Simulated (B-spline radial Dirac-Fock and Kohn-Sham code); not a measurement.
**Energy-loss ionisation edge P2 of Bh**

System: atomic bohrium in the configuration [Rn] 5f14 6d5 7s2 (predicted ground configuration). These are calculated numbers from a radial atomic solver; the model is the first Born approximation with generalised oscillator strengths from a Dirac-Hartree-Slater potential (longitudinal and transverse terms; continuum final states only, so no white lines or fine structure). The edge is taken at 71.61 eV (orbital energy of the model).

Input file task.json (cfg lists n, l and occupation; rrms is the nuclear radius in fm):

```json
{"items": [{
  "Z": 107,
  "q": 0,
  "cfg": [[1, 0, 2], [2, 0, 2], [2, 1, 6], [3, 0, 2], [3, 1, 6], [3, 2, 10], [4, 0, 2], [4, 1, 6], [4, 2, 10], [4, 3, 14], [5, 0, 2], [5, 1, 6], [5, 2, 10], [5, 3, 14], [6, 0, 2], [6, 1, 6], [6, 2, 5], [7, 0, 2]],
  "A": 270,
  "rrms": 5.9733,
  "do": "eels",
  "beams": [[60, 5], [60, 20], [60, 50], [80, 5], [80, 50], [80, 100], [100, 5], [100, 20], [120, 5], [120, 100], [200, 5], [200, 10], [300, 5], [300, 20]]
}]}
```

Command: `python xray2_run.py task.json out`

Partial cross sections σ(β, Δ) in barn, integrated over a window Δ above the edge and up to the collection semi-angle β, for parallel illumination:

| E₀ (kV) | β (mrad) | Δ = 25 eV | Δ = 50 eV | Δ = 100 eV | Δ = 200 eV | Δ = 300 eV |
| --- | --- | --- | --- | --- | --- | --- |
| 60 | 5 | 31600 | 42300 | 48200 | 50100 | 50300 |
| 60 | 20 | 54100 | 76500 | 90900 | 96300 | 97300 |
| 60 | 50 | 60100 | 88200 | 112000 | 124000 | 127000 |
| 80 | 5 | 28400 | 38300 | 43900 | 45700 | 46000 |
| 80 | 50 | 49100 | 72100 | 91800 | 102000 | 105000 |
| 80 | 100 | 49100 | 72200 | 92300 | 104000 | 108000 |
| 100 | 5 | 26200 | 35500 | 40700 | 42500 | 42800 |
| 100 | 20 | ? | ? | ? | ? | ? |
| 120 | 5 | 24600 | 33300 | 38400 | 40100 | 40400 |
| 120 | 100 | 37700 | 55200 | 70400 | 78900 | 81900 |
| 200 | 5 | 20900 | 28700 | 33200 | 34900 | 35100 |
| 200 | 10 | 25600 | 36000 | 42600 | 45200 | 45600 |
| 300 | 5 | 19100 | 26300 | 30700 | 32300 | 32600 |
| 300 | 20 | 23600 | 34300 | 43000 | 47300 | 48400 |

Task: Give the row for 100 kV and 20 mrad.

Result: 40300 b for 25 eV, 57800 b for 50 eV, 69900 b for 100 eV, 74700 b for 200 eV, 75600 b for 300 eV.
